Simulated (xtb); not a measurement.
NO, charge -1, triplet, at a GFN2-xTB geometry (a state made from the parent by changing its charge; the spin is typed, not shown lowest); GFN2-xTB in xtb.

A correct input:

Here is a job for xtb.
```
$ xtb mol.xyz --gfn 2 --chrg -1 --uhf 2 --json

# file mol.xyz
2

N     -0.00000000    -0.00000000    -0.69049268
O      0.00000000     0.00000000     0.60418109
```

It converges to -7.00468 Eh.

Edit:
```diff
-$ xtb mol.xyz --gfn 2 --chrg -1 --uhf 2 --json
+$ xtb mol.xyz --gfn 3 --chrg -1 --uhf 2 --json
```

Q: What does the program do after this edit?

A: --gfn 3 names no method. The program accepts it and gives the same energy as the correct input, -7.00468 Eh, so here the slip does no harm.

Edit:
```diff
-$ xtb mol.xyz --gfn 2 --chrg -1 --uhf 2 --json
+$ xtb mol.xyz --gfn 2 --chrg -1 --uhf 2 --alpb waetr --json
```

Q: What happens when this is run?

A: The solvent name is misspelt. The program stops before any SCF cycle: `-1- solv_model_loadInternalParam: solvent: 'waetr' is not parametrized`.

Edit:
```diff
-$ xtb mol.xyz --gfn 2 --chrg -1 --uhf 2 --json
+$ xtb mol.xyz --gfn 2 --uhf 2 --json
+# file .CHRG
+0
+
```

Q: What does the program do after this edit?

A: A .CHRG file left from another job sets the charge, as no --chrg was typed. The run ends without an error, but with the wrong result: -6.80115 Eh against -7.00468 Eh for the correct input (127.7 kcal/mol). Signs: gap 0.00 eV in place of 12.59 eV; gradient norm 0.249 Eh/bohr in place of 0.000 Eh/bohr.

Edit:
```diff
-$ xtb mol.xyz --gfn 2 --chrg -1 --uhf 2 --json
+$ xtb mol.xyz --gfn 2 --chrg -1 --uhf 3 --json
```

Q: What does the program do after this edit?

A: --uhf was given the multiplicity, not the number of unpaired electrons. The program accepts it and gives the same energy as the correct input, -7.00468 Eh, so here the slip does no harm.
